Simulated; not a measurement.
The radon ion Rn2+, configuration [Xe] 4f14 5d10 6s1 6p4 7p1 (not the ground configuration). Calculated with a radial shooting solver on a logarithmic mesh with Libxc functionals: scalar-relativistic Kohn-Sham, exchange-only r2SCAN, spin-polarised, spherical densities, finite nucleus; open shells are filled with parallel spins first (spin-orbit coupling, left out, can overturn this in heavy ions); meta-GGA in the generalised Kohn-Sham scheme; Fermi nuclear charge, rms radius 5.6915 fm.

Normalised radial functions P(r) = r R(r), r in bohr:

r	5d up	6p up
0.0008041	0.0000	0.0010
0.0009512	0.0000	0.0013
0.001116	0.0000	0.0017
0.00131	0.0000	0.0023
0.001537	0.0001	0.0029
0.001818	0.0001	0.0038
0.002134	0.0001	0.0050
0.002504	0.0002	0.0064
0.002939	0.0003	0.0083
0.003449	0.0004	0.0107
0.004079	0.0007	0.0139
0.004787	0.0010	0.0178
0.005618	0.0016	0.0226
0.006593	0.0024	0.0287
0.007799	0.0037	0.0366
0.009152	0.0056	0.0458
0.01074	0.0085	0.0566
0.0126	0.0127	0.0691
0.01479	0.0189	0.0831
0.0175	0.0283	0.0988
0.02053	0.0412	0.1135
0.02409	0.0590	0.1265
0.02827	0.0833	0.1353
0.03345	0.1172	0.1368
0.03925	0.1583	0.1273
0.04606	0.2080	0.1038
0.05405	0.2640	0.0644
0.06343	0.3216	0.0097
0.07504	0.3740	-0.0589
0.08806	0.4030	-0.1242
0.1033	0.3955	-0.1740
0.1213	0.3359	-0.1907
0.1434	0.2066	-0.1569
0.1683	0.0233	-0.0723
0.1975	-0.1955	0.0493
0.2318	-0.4070	0.1750
0.272	-0.5544	0.2596
0.3218	-0.5803	0.2596
0.3777	-0.4497	0.1577
0.4432	-0.1754	-0.0225
0.5201	0.1932	-0.2255
0.6152	0.5970	-0.3838
0.722	0.9075	-0.4160
0.8472	1.0812	-0.3056
0.9942	1.0977	-0.0726
1.167	0.9799	0.2245
1.38	0.7687	0.5255
1.62	0.5457	0.7304
1.901	0.3481	0.8115
2.23	0.1970	0.7660
2.639	0.0936	0.6151
3.096	0.0386	0.4300
3.634	0.0128	0.2590
4.264	0.0034	0.1329
5.004	0.0007	0.0599
5.919	0.0001	0.0228
6.946	0.0000	0.0073
8.152	0.0000	0.0017
9.566	0.0000	0.0003
11.32	0.0000	0.0000
13.28	0.0000	0.0000
15.58	0.0000	0.0000

5d up: eigenvalue -73.276 eV, 2 radial nodes at r = 0.171, 0.480 bohr, <r> = 1.07 bohr, 90 % of the charge inside 1.59 bohr. 6p up: eigenvalue -30.455 eV, 4 radial nodes at r = 0.0650, 0.186, 0.435, 1.04 bohr, <r> = 2.15 bohr, 90 % of the charge inside 3.07 bohr.

Time and hardware: the run behind this took 0.27 s of wall time on one thread (processor not recorded).
